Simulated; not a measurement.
Reaction (formal exchange of groups at the Si–C bond): `ClC[SiH2][GeH3]` + silanol → `O[SiH2][SiH2][GeH3]` + `CCl`

Computed with an electronic-structure code on PBE0-D4/def2-TZVP structures; ΔE is electronic, products minus reactants. CCSD(T)/CBS adds triple-zeta CCSD(T) − MP2 to the extrapolated MP2 energy (def2 sets, frozen cores). This one scheme is used for every species. DFT in def2-TZVPP. For Ge outer-core shells are correlated without core-valence functions, which leaves a few kJ/mol of doubt a bond. Scalar relativity is left out up to krypton. One conformer a species, not always the lowest.

Q: Is it downhill or uphill in electronic energy at CCSD(T)/CBS, and by how much? (Best estimate.)

A: The calculation gave: Downhill: ΔE = -2.6 kcal/mol.

Q: What do these levels give: ωB97X-V, PBE, SCS-MP2/def2-TZVPP, HF/def2-QZVPP, SCS-MP2/def2-QZVPP, CCSD/CBS(def2)? (Estimate.)

A: Computed: ωB97X-V -3.2, PBE -5.9, SCS-MP2/def2-TZVPP -1.0, HF/def2-QZVPP -2.0, SCS-MP2/def2-QZVPP -1.0, CCSD/CBS(def2) -2.6 kcal/mol.

Largest T1 diagnostic among the species: 0.012.

Wall-clock times of runs on species here (5 to 12 atoms): PBE0-D4/def2-TZVPP single point (4 runs), 1 to 4.4 s each; CCSD(T)/def2-TZVPP single point (4 runs), 3 s to 3.8 min each. They ran on 2 to 4 threads of Arm Neoverse V1 or Arm Neoverse V2 (where recorded). Some hosts were shared with other jobs. The program was a development build.
